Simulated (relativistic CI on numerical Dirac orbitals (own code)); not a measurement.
Electric-dipole lines of Lv4+

These numbers are calculated, not measured: Dirac-Coulomb-Breit CI, KLI orbitals optimised for each configuration, model QED (radiative potential, 1s self-energy scaled to tabulated hydrogen-like ionisation energies up to Z = 110 and extrapolated), valence Slater integrals scaled by 0.85, P86 correlation energy added to each configuration (own radial code, finite nucleus).

Configuration list (outside the closed core [Rn] 5f14): 6d10 7s2, 6d10 7s 7p, 6d10 7s 7d, 6d9 7s2 7p, 6d9 7s2 6f, 6d10 7s 7f, 6d10 7s 8s, 6d10 7s 6f, 6d10 7s 8p, 6d10 7p2, 6d9 7p3, 6d9 6f 7p2, 6d10 7d2, 6d9 7p 7d2, 6d9 6f 7d2. Double excitations out of closed p, d and f shells are left out; levels of such configurations are missing from the list, as are those of other unlisted configurations, and high levels can miss mixing partners.

| λ vac (nm) | Lower | Upper | A (s⁻¹) | log gf | S velocity/length |
| --- | --- | --- | --- | --- | --- |
| 23.408 | 6d10 7s2 1S_0 [1] | 6d9 7s2 6f 1P°_1 [60] | 5.39e+11 | 1.12 | 0.59 |
| 27.499 | 6d10 7s2 1S_0 [1] | 6d9 7s2 6f 3D°_1 [46] | 5.21e+10 | 0.25 | 0.54 |
| 37.301 | 6d10 7s2 1S_0 [1] | 6d9 7s2 7p 3D°_1 [17] | 2.63e+09 | -0.78 | 0.68 |
| 41.761 | 6d10 7p2 3P_0 [10] | 6d9 7p3 3P°_1 [63] | 1.22e+10 | -0.02 | 0.59 |
| 43.679 | 6d10 7s2 1S_0 [1] | 6d9 7s2 7p 1P°_1 [13] | 1.84e+10 | 0.20 | 0.58 |
| 47.679 | 6d10 7s 7p 3P°_1 [3] | 6d10 7s 7d 1D_2 [29] | 1.02e+10 | 0.24 | 1.14 |
| 48.725 | 6d10 7s 7p 1P°_1 [8] | 6d10 7p2 1S_0 [53] | 2.93e+10 | 0.02 | 0.86 |
| 49.000 | 6d10 7s 7p 3P°_0 [2] | 6d10 7p2 3P_1 [24] | 3.14e+09 | -0.47 | 1.56 |
| 49.297 | 6d10 7s 7p 3P°_2 [6] | 6d10 7p2 3P_2 [48] | 1.21e+10 | 0.34 | 1.26 |
| 50.343 | 6d10 7s 7p 3P°_0 [2] | 6d10 7s 7d 3D_1 [22] | 1.37e+10 | 0.19 | 0.91 |
| 51.080 | 6d10 7s 7p 3P°_1 [3] | 6d10 7p2 3P_1 [24] | 5.55e+09 | -0.19 | 1.22 |
| 51.458 | 6d9 7s2 7p 3D°_1 [9] | 6d10 7p2 1S_0 [53] | 8.08e+09 | -0.49 | 0.91 |
| 51.562 | 6d10 7s 7p 1P°_1 [8] | 6d10 7p2 3P_2 [48] | 1.33e+10 | 0.42 | 1.10 |
| 51.976 | 6d10 7s 7p 3P°_1 [3] | 6d10 7s 7d 3D_2 [23] | 1.58e+10 | 0.50 | 0.91 |
| 52.352 | 6d10 7s2 1S_0 [1] | 6d9 7s2 7p 3D°_1 [9] | 1.20e+10 | 0.17 | 0.47 |
| 52.541 | 6d10 7s 7p 3P°_1 [3] | 6d10 7s 7d 3D_1 [22] | 3.34e+09 | -0.38 | 0.65 |
| 53.304 | 6d10 7s 7p 3P°_0 [2] | 6d10 7s 8s 3S_1 [18] | 3.23e+09 | -0.38 | 0.97 |
| 54.632 | 6d9 7s2 7p 3D°_1 [9] | 6d10 7p2 3P_2 [48] | 3.59e+09 | -0.10 | 1.22 |
| 55.520 | 6d10 7s2 1S_0 [1] | 6d10 7s 7p 1P°_1 [8] | 3.44e+09 | -0.32 | 0.89 |
| 55.774 | 6d10 7s 7p 3P°_1 [3] | 6d10 7s 8s 3S_1 [18] | 4.16e+09 | -0.23 | 0.87 |
| 77.099 | 6d10 7s 7p 3P°_2 [6] | 6d10 7s 7d 1D_2 [29] | 2.57e+09 | 0.06 | 1.32 |
| 82.588 | 6d10 7s 7p 3P°_1 [3] | 6d10 7p2 3P_0 [10] | 7.84e+09 | -0.10 | 1.26 |
| 82.788 | 6d10 7s 7p 1P°_1 [8] | 6d10 7s 7d 1D_2 [29] | 5.82e+09 | 0.48 | 0.83 |
| 85.337 | 6d10 7s 7p 3P°_2 [6] | 6d10 7s 7d 3D_3 [25] | 7.33e+09 | 0.75 | 0.80 |
| 86.400 | 6d10 7s 7p 3P°_2 [6] | 6d10 7p2 3P_1 [24] | 4.35e+09 | 0.16 | 1.24 |
| 88.995 | 6d10 7s 7p 3P°_2 [6] | 6d10 7s 7d 3D_2 [23] | 9.28e+08 | -0.26 | 0.53 |
| 90.999 | 6d9 7s2 7p 3D°_1 [9] | 6d10 7s 7d 1D_2 [29] | 1.85e+09 | 0.06 | 1.14 |
| 93.257 | 6d10 7s 7p 3P°_2 [6] | 6d10 7s 7d 1D_2 [21] | 5.51e+08 | -0.44 | 1.49 |
| 100.74 | 6d10 7s 7p 3P°_2 [6] | 6d10 7s 8s 3S_1 [18] | 2.73e+09 | 0.10 | 0.59 |
| 102.27 | 6d10 7s 7d 1D_2 [21] | 6d10 7s 7f 1F°_3 [51] | 1.69e+09 | 0.27 | 0.86 |
| 103.73 | 6d10 7s 7p 1P°_1 [8] | 6d10 7s 8s 1S_0 [20] | 3.43e+09 | -0.26 | 0.58 |
| 108.18 | 6d10 7s 7d 3D_1 [22] | 6d10 7s 7f 3F°_2 [47] | 1.97e+09 | 0.24 | 0.94 |
| 109.69 | 6d10 7s2 1S_0 [1] | 6d10 7s 7p 3P°_1 [3] | 4.16e+08 | -0.65 | 0.32 |
| 110.32 | 6d10 7s 7d 3D_2 [23] | 6d10 7s 7f 3F°_3 [49] | 2.15e+09 | 0.44 | 0.93 |
| 116.04 | 6d10 7s 7d 3D_3 [25] | 6d10 7s 7f 3F°_4 [50] | 2.57e+09 | 0.67 | 0.92 |
| 132.78 | 6d10 7s 7d 1D_2 [29] | 6d10 7s 7f 1F°_3 [51] | 6.30e+08 | 0.07 | 1.38 |
| 167.12 | 6d10 7s 8s 3S_1 [18] | 6d10 7s 8p 1P°_1 [34] | 4.33e+08 | -0.26 | 0.89 |
| 171.77 | 6d10 7s 8s 3S_1 [18] | 6d10 7s 8p 3P°_2 [33] | 1.42e+09 | 0.50 | 0.87 |
| 185.93 | 6d10 7s 8s 1S_0 [20] | 6d10 7s 8p 1P°_1 [34] | 7.69e+08 | 0.08 | 1.12 |
| 192.80 | 6d10 7s 7d 1D_2 [21] | 6d10 7s 8p 1P°_1 [34] | 4.40e+08 | -0.13 | 0.55 |
| 248.15 | 6d10 7s 7d 3D_3 [25] | 6d10 7s 8p 3P°_2 [33] | 5.29e+08 | 0.39 | 0.84 |
| 291.90 | 6d10 7s 8s 3S_1 [18] | 6d10 7s 8p 3P°_1 [32] | 2.58e+08 | 0.00 | 0.80 |
| 298.17 | 6d10 7s 8s 3S_1 [18] | 6d10 7s 8p 3P°_0 [31] | 3.85e+08 | -0.29 | 0.78 |
| 439.48 | 6d10 7s 7d 1D_2 [21] | 6d10 7s 6f 1F°_3 [30] | 4.28e+07 | -0.06 | 0.26 |
| 472.70 | 6d10 7s 7d 3D_2 [23] | 6d10 7s 8p 3P°_1 [32] | 7.05e+07 | -0.15 | 0.86 |

Terms are leading LS components. Brackets give the number of a level in order of energy, since labels repeat. The list gives strong lines, with weight on those to low levels, among the lowest 65 of 1513 levels, so that lines to higher ones, which can be the strongest, are missing. Levels whose partners in the same complex of configurations lie outside the list can be far off, and so can their lines. Rates are taken at the computed energies, electric ones in the length gauge. A velocity-to-length ratio far from 1 marks an uncertain rate.

At this charge configurations can still be misplaced by up to about 7 % of their energy. Levels and lines within the n = 5 or 6 shells can be off by up to 10 % or somewhat more, and those that change n by about 2 %, since core polarisation is missing.

LS names give the leading component of a level, which can be under half, so a name can repeat, a term be missing and a line seem to break the LS rules.

The calculation behind this took 4.5 s (wall time) on one thread of Arm Neoverse N1. The host was shared, so the time is rough.
